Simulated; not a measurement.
Relaxation of `Sc1ccc(-c2ccc(-c3ccc(-c4ccc(-c5ccc(-c6ccc(S)s6)s5)s4)s3)s2)s1` with RKS PBE-D4/def2-SVP.

```sh
$ dft run in.yaml --threads 2 --pin off --events-out ev --progress --plain --max-ram 20480MiB --backend cuda --devices 0, --max-vram 18GiB
```

```yaml
crystal:
  periodic: [false, false, false]
  atoms:
    - {symbol: S, position_ang: [-12.290560, -1.229060, 0.221970]}
    - {symbol: C, position_ang: [-10.674670, -0.606840, 0.494670]}
    - {symbol: C, position_ang: [-10.353810, 0.524010, 1.189260]}
    - {symbol: C, position_ang: [-8.970040, 0.754080, 1.235290]}
    - {symbol: C, position_ang: [-8.228410, -0.194640, 0.577580]}
    - {symbol: C, position_ang: [-6.815950, -0.272650, 0.432450]}
    - {symbol: C, position_ang: [-6.074260, -1.195770, -0.267870]}
    - {symbol: C, position_ang: [-4.697350, -0.971870, -0.197530]}
    - {symbol: C, position_ang: [-4.359330, 0.124210, 0.562560]}
    - {symbol: C, position_ang: [-3.065800, 0.637350, 0.844750]}
    - {symbol: C, position_ang: [-2.727430, 1.706010, 1.644850]}
    - {symbol: C, position_ang: [-1.354340, 1.944710, 1.703260]}
    - {symbol: C, position_ang: [-0.611170, 1.063760, 0.946160]}
    - {symbol: C, position_ang: [0.801190, 1.026800, 0.783870]}
    - {symbol: C, position_ang: [1.747450, 1.805420, 1.416210]}
    - {symbol: C, position_ang: [3.055100, 1.509530, 1.032010]}
    - {symbol: C, position_ang: [3.139410, 0.503490, 0.095390]}
    - {symbol: C, position_ang: [4.309490, -0.038090, -0.499420]}
    - {symbol: C, position_ang: [4.410940, -1.025370, -1.453170]}
    - {symbol: C, position_ang: [5.728000, -1.319170, -1.811770]}
    - {symbol: C, position_ang: [6.661670, -0.562430, -1.137880]}
    - {symbol: C, position_ang: [8.081060, -0.605330, -1.256230]}
    - {symbol: C, position_ang: [8.843950, -1.396830, -2.079890]}
    - {symbol: C, position_ang: [10.224550, -1.184310, -1.944470]}
    - {symbol: C, position_ang: [10.519250, -0.226880, -1.015540]}
    - {symbol: S, position_ang: [12.095380, 0.362800, -0.527490]}
    - {symbol: S, position_ang: [9.095620, 0.432450, -0.284490]}
    - {symbol: S, position_ang: [5.885780, 0.540010, -0.037780]}
    - {symbol: S, position_ang: [1.556810, -0.091210, -0.317300]}
    - {symbol: S, position_ang: [-1.644830, -0.088160, 0.148560]}
    - {symbol: S, position_ang: [-5.782780, 0.899910, 1.202520]}
    - {symbol: S, position_ang: [-9.266130, -1.412340, -0.122740]}
    - {symbol: H, position_ang: [-11.907280, -2.306600, -0.460100]}
    - {symbol: H, position_ang: [-11.088280, 1.161080, 1.646740]}
    - {symbol: H, position_ang: [-8.518740, 1.592940, 1.734660]}
    - {symbol: H, position_ang: [-6.525670, -2.004760, -0.814830]}
    - {symbol: H, position_ang: [-3.958710, -1.585800, -0.682070]}
    - {symbol: H, position_ang: [-3.464220, 2.290050, 2.167460]}
    - {symbol: H, position_ang: [-0.913390, 2.740670, 2.274710]}
    - {symbol: H, position_ang: [1.496610, 2.558690, 2.140350]}
    - {symbol: H, position_ang: [3.926360, 2.004830, 1.422210]}
    - {symbol: H, position_ang: [3.548330, -1.512530, -1.872310]}
    - {symbol: H, position_ang: [5.994390, -2.062690, -2.540430]}
    - {symbol: H, position_ang: [8.424980, -2.109950, -2.765330]}
    - {symbol: H, position_ang: [10.970290, -1.715310, -2.509060]}
    - {symbol: H, position_ang: [12.776540, -0.464230, -1.319800]}
basis:
  gaussian: {orbitals: def2-SVP, fitting: {mean_field: def2-universal-jkfit}}
hamiltonian: {xc: pbe, dispersion: d4}
scf: {lower_state_search: "off"}
output: {orbitals: {seedname: orbitals}}
relax: {f_tol: 0.03, max_steps: 70}
```

Hardware: 2 threads of AMD EPYC 7R13 on a shared host and a share (18 GiB) of an NVIDIA H100 80GB HBM3. Wall time 1.9 min, peak host memory 1.1 GiB.

Positions (Å) and forces (eV/Å) at steps 1, 2, 3, 4, 5 of 30:

```xyz
46
step=1 energy=-111687.0582 eV
S   -12.291   -1.229    0.222   -0.497    0.557    0.358
C   -10.675   -0.607    0.495   -0.456   -0.838   -0.498
C   -10.354    0.524    1.189    0.038    0.275    0.177
C    -8.970    0.754    1.235   -0.194    0.117    0.083
C    -8.228   -0.195    0.578    0.230   -0.321   -0.216
C    -6.816   -0.273    0.432   -0.150    0.313    0.244
C    -6.074   -1.196   -0.268    0.137   -0.131   -0.115
C    -4.697   -0.972   -0.198   -0.082   -0.168   -0.107
C    -4.359    0.124    0.563    0.047    0.338    0.220
C    -3.066    0.637    0.845   -0.071   -0.322   -0.259
C    -2.727    1.706    1.645    0.117    0.140    0.107
C    -1.354    1.945    1.703   -0.100    0.129    0.106
C    -0.611    1.064    0.946    0.148   -0.338   -0.289
C     0.801    1.027    0.784   -0.235   -0.316   -0.265
C     1.747    1.805    1.416    0.131    0.102    0.091
C     3.055    1.510    1.032   -0.095    0.157    0.139
C     3.139    0.503    0.095    0.013   -0.306   -0.269
C     4.309   -0.038   -0.499   -0.032    0.290    0.287
C     4.411   -1.025   -1.453    0.092   -0.131   -0.135
C     5.728   -1.319   -1.812   -0.117   -0.113   -0.097
C     6.662   -0.562   -1.138    0.230    0.321    0.289
C     8.081   -0.605   -1.256   -0.211    0.306    0.294
C     8.844   -1.397   -2.080    0.172   -0.090   -0.087
C    10.225   -1.184   -1.944   -0.217   -0.270   -0.252
C    10.519   -0.227   -1.016    0.671    0.558    0.512
S    12.095    0.363   -0.527   -0.106    0.681    0.642
S     9.096    0.432   -0.284   -0.019    0.213    0.218
S     5.886    0.540   -0.038    0.076    0.195    0.188
S     1.557   -0.091   -0.317   -0.082   -0.213   -0.197
S    -1.645   -0.088    0.149    0.037   -0.234   -0.183
S    -5.783    0.900    1.203   -0.047    0.206    0.154
S    -9.266   -1.412   -0.123    0.001   -0.173   -0.104
H   -11.907   -2.307   -0.460    0.184   -0.661   -0.412
H   -11.088    1.161    1.647   -0.595    0.513    0.375
H    -8.519    1.593    1.735    0.353    0.672    0.399
H    -6.526   -2.005   -0.815   -0.353   -0.635   -0.435
H    -3.959   -1.586   -0.682    0.570   -0.495   -0.379
H    -3.464    2.290    2.167   -0.573    0.464    0.419
H    -0.913    2.741    2.275    0.381    0.627    0.444
H     1.497    2.559    2.140   -0.232    0.587    0.575
H     3.926    2.005    1.422    0.682    0.415    0.313
H     3.548   -1.513   -1.872   -0.676   -0.390   -0.335
H     5.994   -2.063   -2.540    0.238   -0.589   -0.574
H     8.425   -2.110   -2.765   -0.390   -0.570   -0.541
H    10.970   -1.715   -2.509    0.599   -0.393   -0.428
H    12.777   -0.464   -1.320    0.383   -0.477   -0.454
46
step=2 energy=-111687.4421 eV
S   -12.398   -1.241    0.205   -0.190    0.246    0.153
C   -10.776   -0.625    0.492   -0.087   -0.261   -0.148
C   -10.451    0.517    1.198    0.036    0.133    0.076
C    -9.055    0.752    1.245   -0.101    0.064    0.050
C    -8.299   -0.203    0.581    0.076   -0.026   -0.016
C    -6.874   -0.287    0.429   -0.060    0.038    0.028
C    -6.119   -1.214   -0.281    0.064   -0.079   -0.045
C    -4.730   -0.986   -0.205   -0.037   -0.071   -0.066
C    -4.390    0.124    0.561    0.046    0.040    0.035
C    -3.092    0.655    0.855   -0.061   -0.040   -0.021
C    -2.754    1.735    1.666    0.035    0.076    0.047
C    -1.369    1.983    1.728   -0.077    0.067    0.070
C    -0.613    1.095    0.968    0.055   -0.073   -0.070
C     0.812    1.055    0.809   -0.075   -0.078   -0.053
C     1.770    1.837    1.448    0.091    0.070    0.035
C     3.088    1.540    1.055   -0.018    0.061    0.076
C     3.174    0.520    0.112    0.070   -0.020   -0.042
C     4.344   -0.039   -0.499   -0.057    0.033    0.041
C     4.442   -1.038   -1.462    0.031   -0.072   -0.065
C     5.769   -1.340   -1.829   -0.085   -0.057   -0.058
C     6.718   -0.578   -1.156    0.080    0.071    0.072
C     8.150   -0.622   -1.280   -0.075    0.057    0.070
C     8.923   -1.421   -2.110    0.118   -0.049   -0.065
C    10.316   -1.205   -1.976   -0.122   -0.110   -0.097
C    10.620   -0.237   -1.036    0.225    0.081    0.070
S    12.189    0.372   -0.525   -0.073    0.264    0.245
S     9.181    0.412   -0.310   -0.067    0.166    0.164
S     5.936    0.525   -0.052    0.079    0.155    0.139
S     1.578   -0.063   -0.293   -0.077   -0.157   -0.133
S    -1.654   -0.059    0.169    0.038   -0.167   -0.134
S    -5.830    0.885    1.197   -0.042    0.163    0.119
S    -9.351   -1.420   -0.115    0.009   -0.145   -0.104
H   -12.021   -2.341   -0.479    0.089   -0.258   -0.155
H   -11.198    1.163    1.664   -0.149    0.136    0.098
H    -8.599    1.606    1.753    0.077    0.176    0.107
H    -6.574   -2.036   -0.840   -0.083   -0.166   -0.115
H    -3.978   -1.611   -0.694    0.135   -0.132   -0.104
H    -3.504    2.324    2.198   -0.145    0.126    0.110
H    -0.923    2.792    2.309    0.097    0.161    0.113
H     1.515    2.602    2.185   -0.060    0.150    0.147
H     3.973    2.048    1.447    0.172    0.111    0.090
H     3.564   -1.531   -1.884   -0.167   -0.106   -0.091
H     6.035   -2.098   -2.569    0.060   -0.151   -0.148
H     8.493   -2.146   -2.804   -0.104   -0.144   -0.138
H    11.073   -1.742   -2.551    0.166   -0.101   -0.110
H    12.892   -0.461   -1.320    0.163   -0.187   -0.175
46
step=3 energy=-111687.4818 eV
S   -12.434   -1.247    0.196   -0.018    0.025    0.007
C   -10.808   -0.635    0.487    0.005    0.007   -0.021
C   -10.486    0.515    1.196   -0.008   -0.010    0.015
C    -9.087    0.753    1.248    0.005   -0.004   -0.008
C    -8.324   -0.205    0.583    0.040    0.059    0.023
C    -6.894   -0.292    0.428   -0.032   -0.045   -0.015
C    -6.135   -1.224   -0.285   -0.007    0.017   -0.016
C    -4.742   -0.991   -0.213    0.006    0.000    0.026
C    -4.402    0.121    0.562    0.058   -0.019   -0.039
C    -3.102    0.662    0.862   -0.057    0.035    0.018
C    -2.765    1.749    1.675    0.003   -0.010    0.005
C    -1.377    1.998    1.741   -0.009    0.001   -0.012
C    -0.614    1.107    0.978    0.041    0.030    0.023
C     0.817    1.068    0.821   -0.034    0.036    0.021
C     1.780    1.855    1.461    0.008   -0.023    0.012
C     3.103    1.552    1.072   -0.006    0.013   -0.025
C     3.189    0.530    0.121    0.075    0.013    0.041
C     4.358   -0.039   -0.496   -0.068   -0.025   -0.019
C     4.453   -1.044   -1.463   -0.003    0.013    0.002
C     5.781   -1.349   -1.836   -0.004   -0.007    0.013
C     6.738   -0.586   -1.161    0.029   -0.014   -0.035
C     8.174   -0.632   -1.289   -0.033   -0.016   -0.038
C     8.950   -1.432   -2.127    0.007   -0.007    0.017
C    10.347   -1.218   -1.992   -0.017    0.011   -0.005
C    10.654   -0.244   -1.047    0.062   -0.044   -0.052
S    12.218    0.380   -0.528   -0.014    0.025    0.022
S     9.209    0.406   -0.321   -0.028    0.034    0.053
S     5.957    0.523   -0.054    0.027    0.033    0.036
S     1.588   -0.055   -0.281   -0.032   -0.038   -0.041
S    -1.656   -0.050    0.176    0.017   -0.050   -0.032
S    -5.847    0.882    1.198   -0.014    0.037    0.034
S    -9.377   -1.422   -0.124   -0.015   -0.034   -0.008
H   -12.052   -2.365   -0.479    0.004   -0.026   -0.007
H   -11.239    1.164    1.664    0.000   -0.004    0.001
H    -8.634    1.613    1.762   -0.005   -0.002    0.002
H    -6.590   -2.050   -0.849    0.003   -0.001    0.001
H    -3.987   -1.617   -0.708   -0.006   -0.003   -0.001
H    -3.521    2.343    2.207    0.004    0.001    0.001
H    -0.929    2.813    2.324    0.004   -0.002    0.000
H     1.522    2.624    2.201   -0.004    0.001   -0.002
H     3.992    2.063    1.469   -0.005    0.003    0.002
H     3.567   -1.539   -1.886    0.003   -0.001   -0.001
H     6.046   -2.111   -2.581    0.004    0.001    0.003
H     8.514   -2.160   -2.824   -0.006    0.001    0.004
H    11.109   -1.756   -2.571    0.007    0.006    0.007
H    12.940   -0.460   -1.318    0.016   -0.016   -0.013
46
step=4 energy=-111687.4841 eV
S   -12.435   -1.218    0.142   -0.082    0.132    0.044
C   -10.808   -0.633    0.474   -0.055   -0.015   -0.051
C   -10.489    0.504    1.204    0.005    0.016    0.045
C    -9.091    0.746    1.258   -0.002    0.026    0.018
C    -8.324   -0.196    0.578   -0.073   -0.044   -0.047
C    -6.896   -0.286    0.425    0.042   -0.001    0.017
C    -6.137   -1.214   -0.290   -0.004   -0.006   -0.026
C    -4.744   -0.984   -0.216    0.011   -0.038    0.000
C    -4.401    0.124    0.562   -0.053    0.026    0.001
C    -3.103    0.663    0.863    0.054    0.007   -0.010
C    -2.763    1.751    1.672   -0.020    0.013    0.022
C    -1.376    2.000    1.737    0.012    0.018    0.011
C    -0.611    1.108    0.979   -0.050   -0.035   -0.027
C     0.818    1.069    0.822    0.037   -0.030   -0.040
C     1.781    1.857    1.458   -0.006    0.001    0.028
C     3.104    1.555    1.069    0.026    0.040    0.003
C     3.193    0.531    0.122   -0.061   -0.017    0.016
C     4.359   -0.039   -0.494    0.050   -0.006   -0.006
C     4.454   -1.046   -1.459   -0.029   -0.007   -0.015
C     5.782   -1.352   -1.831    0.008   -0.026   -0.012
C     6.741   -0.590   -1.160   -0.032    0.038    0.028
C     8.175   -0.636   -1.289    0.047    0.036    0.002
C     8.951   -1.433   -2.128   -0.010   -0.028    0.005
C    10.348   -1.216   -1.995    0.009   -0.013   -0.021
C    10.658   -0.246   -1.050   -0.040    0.006   -0.009
S    12.219    0.387   -0.539    0.013    0.048    0.046
S     9.211    0.402   -0.317    0.002   -0.007    0.009
S     5.961    0.525   -0.054    0.000   -0.008   -0.002
S     1.589   -0.058   -0.280    0.000    0.011    0.005
S    -1.655   -0.054    0.179    0.012    0.008    0.011
S    -5.848    0.886    1.202    0.016   -0.009   -0.003
S    -9.379   -1.401   -0.159    0.102   -0.006   -0.003
H   -12.066   -2.399   -0.416    0.054   -0.128   -0.031
H   -11.246    1.136    1.686   -0.001    0.015    0.015
H    -8.640    1.594    1.792   -0.003    0.009    0.009
H    -6.591   -2.040   -0.856    0.001    0.005    0.001
H    -3.992   -1.612   -0.714   -0.002    0.003    0.001
H    -3.519    2.348    2.202    0.005    0.002    0.001
H    -0.926    2.815    2.318   -0.013    0.008    0.005
H     1.519    2.628    2.195    0.014    0.005    0.003
H     3.991    2.069    1.464   -0.006    0.002    0.002
H     3.569   -1.542   -1.880    0.003   -0.001    0.000
H     6.047   -2.116   -2.574   -0.007   -0.003    0.001
H     8.513   -2.159   -2.825    0.008   -0.009   -0.011
H    11.113   -1.750   -2.575   -0.002   -0.009   -0.014
H    12.946   -0.474   -1.302    0.018   -0.029   -0.021
46
step=5 energy=-111687.4782 eV rejected
S   -12.439   -1.209    0.119    0.008    0.058   -0.054
C   -10.813   -0.611    0.432   -0.005   -0.118    0.198
C   -10.492    0.496    1.207    0.020    0.033   -0.075
C    -9.094    0.742    1.259    0.027    0.005    0.018
C    -8.328   -0.190    0.563    0.005   -0.025    0.031
C    -6.897   -0.286    0.422   -0.002    0.043   -0.051
C    -6.136   -1.208   -0.301    0.000   -0.019    0.043
C    -4.743   -0.985   -0.215   -0.001    0.032   -0.032
C    -4.402    0.130    0.555    0.003   -0.047    0.069
C    -3.103    0.670    0.857   -0.007   -0.037    0.039
C    -2.764    1.756    1.671   -0.002    0.000   -0.020
C    -1.376    2.006    1.734    0.012   -0.007   -0.004
C    -0.613    1.113    0.975    0.004   -0.004    0.021
C     0.818    1.072    0.820    0.000   -0.013    0.030
C     1.782    1.857    1.463   -0.018    0.021   -0.034
C     3.104    1.561    1.068    0.003   -0.042    0.026
C     3.193    0.527    0.131    0.005    0.046   -0.059
C     4.360   -0.044   -0.487   -0.004    0.011   -0.007
C     4.454   -1.047   -1.455    0.005   -0.022    0.039
C     5.782   -1.358   -1.824    0.005    0.022   -0.008
C     6.741   -0.585   -1.163    0.003   -0.054    0.044
C     8.177   -0.628   -1.299   -0.009   -0.095    0.100
C     8.951   -1.434   -2.131   -0.021    0.047   -0.038
C    10.347   -1.203   -2.016    0.020    0.005    0.018
C    10.658   -0.231   -1.071    0.007   -0.068    0.064
S    12.221    0.387   -0.541   -0.005    0.023   -0.038
S     9.215    0.394   -0.312   -0.008    0.055   -0.081
S     5.963    0.518   -0.045   -0.009    0.024   -0.042
S     1.590   -0.055   -0.280    0.011    0.000    0.026
S    -1.655   -0.052    0.180   -0.010    0.031   -0.014
S    -5.849    0.880    1.208   -0.002    0.015   -0.037
S    -9.378   -1.384   -0.192   -0.016    0.071   -0.081
H   -12.057   -2.426   -0.353   -0.012   -0.062    0.001
H   -11.244    1.101    1.729   -0.014    0.032   -0.034
H    -8.644    1.585    1.803    0.000   -0.019    0.019
H    -6.591   -2.025   -0.879    0.001   -0.008    0.011
H    -3.989   -1.621   -0.699   -0.001    0.022   -0.032
H    -3.519    2.349    2.207    0.003    0.008   -0.015
H    -0.928    2.824    2.314   -0.004   -0.005   -0.001
H     1.522    2.621    2.207    0.001    0.010   -0.017
H     3.991    2.086    1.453   -0.001   -0.020    0.020
H     3.569   -1.542   -1.878    0.004   -0.005    0.008
H     6.048   -2.136   -2.552   -0.002    0.031   -0.034
H     8.514   -2.178   -2.810   -0.001    0.037   -0.033
H    11.109   -1.730   -2.606   -0.006   -0.004    0.010
H    12.945   -0.508   -1.268    0.013   -0.005    0.007
```

Single mean-field runs in def2-SVP are fitted with def2-universal-jkfit.
